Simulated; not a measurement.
Reactions of `C=C[SiH2][S][AlH2]`.

Calculated with an electronic-structure code (gas phase, PBE0-D4/def2-TZVP geometries, no zero-point term in ΔE). CCSD(T)/CBS is the MP2 limit (def2-TZVPP, def2-QZVPP) plus CCSD(T) − MP2 in def2-TZVPP, frozen cores. This one scheme is used for every species. DFT in def2-TZVPP. def2 core potentials past Kr. For Ge, I outer-core shells are correlated without core-valence functions, which leaves a few kJ/mol of doubt a bond. Scalar relativity is left out up to krypton. Each species was taken in one conformer, which may not be the lowest.

```json
{"reaction": "`C=C[SiH2][S][AlH2]` + H₂ → `[AlH2][S][SiH3]` + `C=C`", "PBE-D4 (kJ/mol)": "-7", "ωB97M-V (kJ/mol)": "-13", "r2SCAN-D4 (kJ/mol)": "-9", "CCSD/CBS(def2) (kJ/mol)": "-18", "CCSD(T)/CBS(def2) (kJ/mol)": "-12"}
{"reaction": "`C=C[SiH2][S][AlH2]` + `C=C=C=N` → `C=C=C=[N][AlH2]` + `C=C[SiH2]S`", "PBE-D4 (kJ/mol)": "13", "ωB97M-V (kJ/mol)": "12", "r2SCAN-D4 (kJ/mol)": "9", "CCSD/CBS(def2) (kJ/mol)": "12", "CCSD(T)/CBS(def2) (kJ/mol)": "14"}
{"reaction": "`C=C[SiH2][S][AlH2]` + `C=N` → `C=C[SiH2]C=N` + `[AlH2][SH]`", "PBE-D4 (kJ/mol)": "78", "ωB97M-V (kJ/mol)": "78", "r2SCAN-D4 (kJ/mol)": "80", "CCSD/CBS(def2) (kJ/mol)": "78", "CCSD(T)/CBS(def2) (kJ/mol)": "80"}
{"reaction": "`C=C[SiH2][S][AlH2]` + NH₃ → `C=C[SiH2]N` + `[AlH2][SH]`", "PBE-D4 (kJ/mol)": "28", "ωB97M-V (kJ/mol)": "18", "r2SCAN-D4 (kJ/mol)": "22", "CCSD/CBS(def2) (kJ/mol)": "18", "CCSD(T)/CBS(def2) (kJ/mol)": "22"}
{"reaction": "`C=C[SiH2][S][AlH2]` + NH₃ → `N[SiH2][S][AlH2]` + `C=C`", "PBE-D4 (kJ/mol)": "-44", "ωB97M-V (kJ/mol)": "-52", "r2SCAN-D4 (kJ/mol)": "-51", "CCSD/CBS(def2) (kJ/mol)": "-52", "CCSD(T)/CBS(def2) (kJ/mol)": "-50"}
{"reaction": "`C=C[SiH2][S][AlH2]` + `N[SiH3]` → `[AlH2][NH][SiH3]` + `C=C[SiH2]S`", "PBE-D4 (kJ/mol)": "23", "ωB97M-V (kJ/mol)": "18", "r2SCAN-D4 (kJ/mol)": "20", "CCSD/CBS(def2) (kJ/mol)": "16", "CCSD(T)/CBS(def2) (kJ/mol)": "18"}
{"reaction": "`C=C[SiH2][S][AlH2]` + `BN` → `BN[SiH2]C=C` + `[AlH2][SH]`", "PBE-D4 (kJ/mol)": "34", "ωB97M-V (kJ/mol)": "23", "r2SCAN-D4 (kJ/mol)": "28", "CCSD/CBS(def2) (kJ/mol)": "20", "CCSD(T)/CBS(def2) (kJ/mol)": "23"}
{"reaction": "`C=C[SiH2][S][AlH2]` + `F[SiH2][GeH3]` → `C=C[SiH](F)[GeH3]` + `[AlH2][S][SiH3]`", "PBE-D4 (kJ/mol)": "-2", "ωB97M-V (kJ/mol)": "-2", "r2SCAN-D4 (kJ/mol)": "-3", "CCSD/CBS(def2) (kJ/mol)": "-3", "CCSD(T)/CBS(def2) (kJ/mol)": "-2"}
{"reaction": "`C=C[SiH2][S][AlH2]` + `O[SiH2]F` → `C=C[SiH2]O[SiH2]F` + `[AlH2][SH]`", "PBE-D4 (kJ/mol)": "-28", "ωB97M-V (kJ/mol)": "-42", "r2SCAN-D4 (kJ/mol)": "-40", "CCSD/CBS(def2) (kJ/mol)": "-48", "CCSD(T)/CBS(def2) (kJ/mol)": "-42"}
{"reaction": "`C=C[SiH2][S][AlH2]` + HI → `C=C[SiH2]I` + `[AlH2][SH]`", "PBE-D4 (kJ/mol)": "-20", "ωB97M-V (kJ/mol)": "-21", "r2SCAN-D4 (kJ/mol)": "-22", "CCSD/CBS(def2) (kJ/mol)": "-27", "CCSD(T)/CBS(def2) (kJ/mol)": "-24"}
```

Largest T1 diagnostic: 0.016, for `C=C=C=[N][AlH2]`.

Wall times of runs on species here (2 to 13 atoms): PBE-D4/def2-TZVPP single point (23 runs), 0.1 to 6 s each on 2 to 4 threads, plus one NVIDIA H100 GPU for 2 of the runs; B97M-V/def2-TZVPP single point (21 runs), 0.15 to 21 s each on 2 to 4 threads, plus one NVIDIA H100 GPU for 2 of the runs; CCSD(T)/def2-TZVPP single point (23 runs), 0.1 s to 7.2 min each on 2 to 4 threads, plus one NVIDIA H100 GPU for 2 of the runs; PBE0-D4/def2-TZVP vibrational analysis (21 runs), 0.15 s to 5.3 min each on 2 to 4 threads, plus one NVIDIA H100 GPU for 2 of the runs. They ran on various AMD EPYC, Arm Neoverse and Intel Xeon processors (where recorded). Some hosts and some GPUs were shared, and the program was a development build.
